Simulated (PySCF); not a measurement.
ClF2H2InS, neutral, multiplicity 1. Atoms are numbered in the order given.

```xyz
7

In     0.2758     0.2085     0.0000
F      1.1142    -0.5641     1.6329
F      1.1142    -0.5641    -1.6329
Cl    -0.8423     2.2627     0.0000
S     -1.1732    -2.1198     0.0000
H     -0.2392    -2.3063    -0.9890
H     -0.2392    -2.3063     0.9890
```
Charge 0, spin multiplicity 1.

The structure is a stationary point at PBE-D3(BJ)/def2-SVP. The structure was generated by enumeration; whether it is a known compound was not checked. The def2 effective core potentials stand for the cores of In; spin–orbit coupling is left out.

Method: PBE-D3(BJ)/def2-SVP (PySCF).

Frequencies are harmonic and unscaled.

A small imaginary wavenumber (i) marks a very flat motion, where grid noise or a shallow saddle decides the sign.

**Question.** Estimate the vibrational spectrum. (Estimate from the structure and the level; the computed values follow.)

**Answer.** 
```csv
mode,ν (cm⁻¹),IR (km/mol),moving atoms (share of kinetic energy)
1,8i,0.0,"F 49 %, S 21 %, In 14 %, H 10 %"
2,57,0.7,"Cl 39 %, S 38 %, In 16 %"
3,95,7.8,"F 56 %, Cl 29 %, In 13 %"
4,121,34.7,"F 84 %, In 9 %"
5,149,70.6,"F 68 %, In 22 %"
6,189,7.4,"S 74 %, In 18 %"
7,286,24.0,H 92 %
8,362,40.7,"Cl 77 %, In 17 %"
9,473,92.4,"H 85 %, F 8 %"
10,484,10.6,"H 81 %, F 16 %"
11,564,33.3,"F 82 %, In 12 %"
12,584,43.7,"F 69 %, In 17 %, H 14 %"
13,1159,0.7,H 97 %
14,2526,29.7,H 97 %
15,2544,33.2,H 97 %
```
